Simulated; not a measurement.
The polonium ion Po57+, 27 electrons, occupied as [Ar] 3d9.

All-electron calculation, scalar-relativistic Kohn-Sham, B86b exchange with PBE correlation, spin-unpolarised, spherical densities, finite nucleus; Fermi nuclear charge, rms radius 5.5628 fm. Program: a radial shooting solver on a logarithmic mesh with Libxc functionals.

Energy parts (eV):
total: -528785.64
kinetic: 610156.04
electron-nucleus: -1214550.33
Hartree: 83018.33
exchange-correlation: -7409.68

Orbitals (lengths in bohr, moments of r in powers of bohr; r(90%) holds 90 % of the orbital's charge):
| orbital | occ. | eigenvalue (eV) | <r^2> | <r> | r(90%) |
|---|---|---|---|---|---|
| 1s | 2 | -96718.16 | 0.0003355 | 0.01554 | 0.0285 |
| 2s | 2 | -20248.12 | 0.005044 | 0.06520 | 0.101 |
| 2p | 6 | -17789.94 | 0.004322 | 0.05945 | 0.0970 |
| 3s | 2 | -7286.290 | 0.03095 | 0.1646 | 0.241 |
| 3p | 6 | -6577.976 | 0.03174 | 0.1656 | 0.246 |
| 3d | 9 | -5920.009 | 0.02573 | 0.1489 | 0.229 |

The highest occupied level is 3d at -5920.0 eV. The density falls to 0.001 e/bohr^3 at r = 0.56 bohr. Summed over all electrons, <r^2> = 0.5206 bohr^2, which gives a Langevin (diamagnetic) susceptibility term of -0.412 x 10^-6 cm^3/mol. For comparison, the ionisation energy in NIST's Atomic Spectra Database is 5930 eV (theoretical). In exact Kohn-Sham theory the highest level is minus the ionisation energy; the functional's error, spin-orbit coupling or QED terms that a run lacks, the filling of open shells and the uncertainty of a tabulated value can all part the two. The electron density at the nucleus is 3.466e+06 e/bohr^3 (large components only).

Run on one thread of a shared host, so times are rough (Arm Neoverse N1): 0.1 s of CPU time, 0.1 s wall, 14 iterations on 2189 mesh points.

Beside tabulated values, note that spin-unpolarised runs miss the spin-polarisation part of the exchange energy of open shells, and scalar-relativistic runs lack spin-orbit coupling.
